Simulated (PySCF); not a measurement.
A PySCF script (with the pyscf-properties extension) for the NMR shieldings of SMILES C[B-]1(C)OC(=O)C(=O)O1, [C4H6BO4]-, on a GFN2-xTB geometry:

```python
import basis_set_exchange as bse
import numpy as np
from pyscf import gto, dft
from pyscf.prop import nmr

atoms = """
C    -0.708598   -0.282692    1.633496
B    -0.262901    0.051662    0.098354
C    -1.451529    0.703339   -0.812486
O     0.286832   -1.203339   -0.573598
C     1.535358   -1.046192   -0.889377
O     2.238739   -1.875271   -1.436145
C     1.975679    0.365245   -0.453784
O     3.086309    0.841460   -0.598028
O     0.961880    0.961993    0.093308
H    -1.532515   -0.992666    1.654586
H     0.112924   -0.714156    2.202805
H    -1.031158    0.617726    2.151727
H    -1.800702    1.640857   -0.385219
H    -1.111127    0.909401   -1.825825
H    -2.303604    0.030621   -0.881724
"""
names = dict.fromkeys(["C", "B", "O", "H"], "pcSseg-1")
basis = {el: gto.basis.parse(bse.get_basis(n, elements=[el], fmt="nwchem")) for el, n in names.items()}
mol = gto.M(atom=atoms, basis=basis, charge=-1, verbose=0)
mf = dft.RKS(mol, xc="PBE0")
mf.grids.level = 2
mf.grids.alignment = dft.numint.BLKSIZE   # the property module wants whole blocks of grid points
mf.conv_tol = 1e-9
mf.kernel()

calc = nmr.RKS(mf)   # GIAO
C = mf.mo_coeff
Co = C[:, mf.mo_occ > 0]
resp = mf.gen_response(singlet=True, hermi=2)
def vind(x):   # induced exchange potential for any number of trial vectors
    d = np.einsum("pi,xij,qj->xpq", C, 2 * x.reshape(-1, C.shape[1], Co.shape[1]), Co, optimize=True)
    return np.einsum("xpq,pi,qj->xij", resp(d - d.transpose(0, 2, 1)), C, Co, optimize=True).ravel()
mo1, _ = nmr.rhf.solve_mo1(calc, with_cphf=vind)
sigma = calc.kernel(mo1)
for i, s in enumerate(sigma):   # ppm
    w = np.linalg.eigvalsh((s + s.T) / 2)
    print("%2d %-2s iso %8.1f  s11 %8.1f  s22 %8.1f  s33 %8.1f" % (i, mol.atom_pure_symbol(i), w.mean(), *w))
```

Question: Give the expected output.

Answer: 
```
 0 C  iso    178.0  s11    168.9  s22    174.9  s33    190.2
 1 B  iso     96.2  s11     85.8  s22     98.3  s33    104.6
 2 C  iso    178.0  s11    169.0  s22    174.9  s33    190.2
 3 O  iso     64.7  s11   -166.5  s22    121.2  s33    239.5
 4 C  iso     18.1  s11    -68.5  s22     59.2  s33     63.6
 5 O  iso    -52.9  s11   -279.4  s22   -210.5  s33    331.3
 6 C  iso     18.1  s11    -68.5  s22     59.2  s33     63.6
 7 O  iso    -52.9  s11   -279.5  s22   -210.5  s33    331.3
 8 O  iso     64.7  s11   -166.5  s22    121.1  s33    239.5
 9 H  iso     32.1  s11     28.8  s22     30.0  s33     37.5
10 H  iso     32.5  s11     29.0  s22     30.6  s33     38.0
11 H  iso     32.1  s11     28.8  s22     30.0  s33     37.5
12 H  iso     32.1  s11     28.8  s22     30.0  s33     37.5
13 H  iso     32.5  s11     29.0  s22     30.5  s33     38.0
14 H  iso     32.1  s11     28.8  s22     30.0  s33     37.5
```

These numbers come from an equivalent density-fitted implementation of the same equations, which agrees with the script to about 0.01 ppm for H and up to a few tenths of a ppm for heavy atoms, so last digits may differ.

Size and cost of the density-fitted run: 183 basis functions, 26 s wall time on 1 thread of an Arm Neoverse V2, shared host; peak memory 0.82 GiB.
